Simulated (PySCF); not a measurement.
# Ionisation energy of Ra⁶³⁺ by level of theory

Ra⁶³⁺ [Ar] 3d7 [3d3/2^4 3d5/2^3, M_J = 9/2] → Ra⁶⁴⁺ [Ar] 3d6 [3d3/2^4 3d5/2^2, M_J = 4], as a difference of total energies. All numbers are calculated (PySCF 2.14, the two-component X2C-1e Hamiltonian, in an even-tempered Gaussian basis (15 s from 21 bohr⁻², ratio 2.8; 13 p from 27 bohr⁻², ratio 2.8; 8 d from 27 bohr⁻², ratio 2.8; 3 f from 92 bohr⁻², ratio 3)). Correlated levels: [Ne] frozen; the 72 highest virtual spinors dropped. "Screened" scales the spin-orbit matrix elements by Boettger's factors to mimic the two-electron term; Breit and QED terms are absent.

```csv
method,ionisation energy (eV)
GHF (spin-free),7110.9
GMP2 (spin-free),7111.9
GHF (screened spin-orbit),7058.9
GMP2 (screened spin-orbit),7059.0
```

Breit and QED terms and the two-electron picture change are absent.

The spin-free rows relax to the high-spin LS determinant and lack the spin-orbit shift.

The labels give the starting determinants; with spin-orbit coupling the two ends relaxed to ⟨J²⟩ = 24.75, ⟨L²⟩ = 16.53, ⟨S²⟩ = 2.49 and ⟨J²⟩ = 20.00, ⟨L²⟩ = 13.72, ⟨S²⟩ = 2.75.

For comparison: 7056 ± 19 eV (theoretical estimate listed by NIST; NIST Atomic Spectra Database, ionization energies).
